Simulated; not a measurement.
Problem. The actinium ion Ac2+, [Rn] 7s1. Calculated with a radial shooting solver on a logarithmic mesh with Libxc functionals: non-relativistic Kohn-Sham, PBE, spin-polarised, spherical densities, point nucleus. Every spin shell is full or empty, so the densities are truly spherical. Functionals are evaluated on that one density, not self-consistently. Rank these orbital-free kinetic functionals by their error against the exact value of the orbitals, and give that value: Thomas-Fermi, von Weizsacker, TF + vW/9, LC94, APBEK, revAPBEK, Perdew 92, Thakkar, LKT.

Solution. Exact: 23720.5 hartree. From best to worst, with 100 (|E| - |E exact|)/|E exact| (equal figures are ties): LC94 +0.04, APBEK +0.06, revAPBEK +0.19, Perdew 92 -0.64, TF + vW/9 -0.65, Thakkar -0.79, Thomas-Fermi -4.45, LKT +15.30, von Weizsacker -65.85.

Run time: the run behind this took 0.45 s of wall time on one thread (processor not recorded).
